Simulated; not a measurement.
Cf4+, 94 electrons, occupied as [Rn] 5f8 (the NIST ground configuration).

All-electron calculation, scalar-relativistic Kohn-Sham, PBEsol, spin-unpolarised, spherical densities, finite nucleus; Fermi nuclear charge, rms radius 5.84 fm (estimated from 0.836 A^(1/3) + 0.57 fm). Program: a radial shooting solver on a logarithmic mesh with Libxc functionals.

Energy parts (Ry):
total: -65804.2577
kinetic: 79534.6561
electron-nucleus: -168252.6105
Hartree: 23954.8374
exchange-correlation: -1041.1406

Orbitals (lengths in bohr, moments of r in powers of bohr):
\begin{tabular}{lrrrr}
orbital & occ. & eigenvalue (Ry) & <r^4> & <r^2> \\ \hline
1s & 2 & -9958.404 & 1.390e-07 & 0.0002181 \\
2s & 2 & -1911.523 & 0.00001842 & 0.003229 \\
2p & 6 & -1551.756 & 0.00001795 & 0.002992 \\
3s & 2 & -494.8794 & 0.0006477 & 0.02070 \\
3p & 6 & -396.4474 & 0.0008126 & 0.02279 \\
3d & 10 & -319.0224 & 0.0006332 & 0.01909 \\
4s & 2 & -133.1491 & 0.01267 & 0.09424 \\
4p & 6 & -101.0668 & 0.01818 & 0.1119 \\
4d & 10 & -71.59813 & 0.02242 & 0.1212 \\
4f & 14 & -41.41342 & 0.02334 & 0.1158 \\
5s & 2 & -33.01716 & 0.2095 & 0.3875 \\
5p & 6 & -22.76962 & 0.3514 & 0.4974 \\
5d & 10 & -12.75852 & 0.6742 & 0.6713 \\
6s & 2 & -7.35141 & 4.573 & 1.798 \\
6p & 6 & -4.81847 & 10.41 & 2.685 \\
5f & 8 & -3.60025 & 3.599 & 1.388 \\
\end{tabular}

The highest occupied level is 5f at -48.984 eV. Summed over all electrons, <r^2> = 45.36 bohr^2, which gives a Langevin (diamagnetic) susceptibility term of -35.9 x 10^-6 cm^3/mol. The electron density at the nucleus is 1.148e+07 e/bohr^3 (large components only). The density falls to 0.001 e/bohr^3 at r = 3.21 bohr. For comparison, the ionisation energy in NIST's Atomic Spectra Database is 52 eV (theoretical). In exact Kohn-Sham theory the highest level is minus the ionisation energy, but local and semilocal functionals leave it too shallow, through self-interaction and a potential that decays too fast; potentials with the right tail come closer.

Beside tabulated values, note that spin-unpolarised runs miss the spin-polarisation part of the exchange energy of open shells, and scalar-relativistic runs lack spin-orbit coupling.

Run time: the calculation behind this took 0.13 s of wall time on one thread (processor not recorded).
